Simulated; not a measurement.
`N[SiH2][CH2][GeH3]` and `N[SiH2]CS[SiH3]` differ in one atom or group.

PBE0-D4/def2-TZVP geometries, multiplicity 1. Each molecule was computed in one conformer, which needn't be the lowest.

Scalar relativity is left out up to krypton.

| property | `N[SiH2][CH2][GeH3]` |
| --- | --- |
| LUMO energy (PBE0/def2-TZVPP) / eV | 0.39 |
| LUMO energy (ωB97M-V/def2-TZVPP) / eV | 1.90 |
| HOMO–LUMO gap (ωB97M-V/def2-TZVPP) / eV | 11.54 |
| size of the dipole moment (ωB97M-V/def2-TZVPP) / D | 1.07 |
| LUMO energy (PBE/def2-TZVPP) / eV | -0.43 |
| HOMO–LUMO gap (B3LYP/def2-TZVPP) / eV | 7.18 |

Q: What does the change do to each property? (An estimate is asked.)

A: The calculation gave: 
| property | `N[SiH2]CS[SiH3]` | shift |
| --- | --- | --- |
| LUMO energy (PBE0/def2-TZVPP) / eV | 0.01 | -0.38 |
| LUMO energy (ωB97M-V/def2-TZVPP) / eV | 1.70 | -0.20 |
| HOMO–LUMO gap (ωB97M-V/def2-TZVPP) / eV | 10.89 | -0.65 |
| size of the dipole moment (ωB97M-V/def2-TZVPP) / D | 0.87 | -0.20 |
| LUMO energy (PBE/def2-TZVPP) / eV | -0.86 | -0.43 |
| HOMO–LUMO gap (B3LYP/def2-TZVPP) / eV | 6.58 | -0.60 |

With PBE0 the HOMO rises by 0.30 eV and the LUMO falls by 0.38 eV, so the gap narrows by about 0.68 eV. PBE moves the HOMO by 0.11 eV and ωB97M-V by 0.44 eV. Dipoles are sizes alone; their direction can turn.

B3LYP here is the variant with VWN-RPA as its local correlation; programs differ in this.

Positive LUMOs are unbound, so they and the gaps depend on the basis.

Wall-clock times of runs on species here (13 to 14 atoms): PBE0-D4/def2-TZVPP single point (2 runs), 1.6 to 3.4 s each on 2 to 4 threads, plus one NVIDIA H100 GPU for one of the runs; PBE0-D4/def2-TZVP relaxation (2 runs), 23 to 55 s each on 2 to 4 threads, plus one NVIDIA H100 GPU for one of the runs. They ran on AMD EPYC 7R13 or Arm Neoverse V2. The hosts and some GPUs were shared, so the times are rough. The program was a development build.
